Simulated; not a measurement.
PBE against PBE0 for WCl6, multiplicity 1. Each level is taken at its own relaxed geometries (where no basis is named, def2-SVP with def2 ECPs; DFT functionals carry a dispersion term only where D3 is named).

The structure compared is the lowest at PBE0 among those that both levels reach and that pass the checks made (modes over 15 cm⁻¹, clear bonding, no singlet with degenerate open orbitals and, where defined, T1 under 0.022 for singlets or 0.03 for open shells and <S²> within 0.1 of the pure value). Its geometry at PBE0:

```xyz
7

W      0.0000     0.0000     0.0000
Cl    -1.0591     1.3525    -1.5279
Cl     0.5275     1.8448     1.2665
Cl    -0.5276    -1.8447    -1.2666
Cl     1.0591    -1.3526     1.5279
Cl    -1.9710    -0.2329     1.1603
Cl     1.9710     0.2329    -1.1604
```
Charge 0, spin multiplicity 1.

```json
[
 {"quantity": "mean Cl–W bond (Å)", "PBE": "2.322", "PBE0": "2.299", "PBE − PBE0": "+0.023"},
 {"quantity": "highest mode (cm⁻¹)", "PBE": "385", "PBE0": "410", "PBE − PBE0": "-25"},
 {"quantity": "harmonic zero-point energy (kcal/mol)", "PBE": "4.91", "PBE0": "5.09", "PBE − PBE0": "-0.18"}
]
```

The ab initio and DFT runs are restricted. PBE started from a stationary point reached with GFN2-xTB; PBE0 started from a stationary point reached with GFN2-xTB. Only some starts were tried; other isomers or loose complexes may lie lower. Modes are matched by rank, not by symmetry. 

PBE0 is itself an approximate functional, so these are differences between two approximations. Differences are taken before rounding.
Like structures have the same bonds, angles within 12° and torsions within 30°; open shells and d-metal species must also agree within 0.045 Å and 12 % in the top mode, and such a diatomic may not be both longer by over 0.015 Å and stiffer by over 3 % at one level, to screen out the grossest mismatches of electronic state.
Spin–orbit coupling is left out, which matters for heavy atoms.
Bonds are judged by distance (1.2 times the sum of covalent radii, 1.32 for bridging hydrogen, 1.5 where pieces are held stiffly; atoms across a flat four-ring of two O, N, S or halogen bridges, and doubly bridged s-block atoms, are not joined).
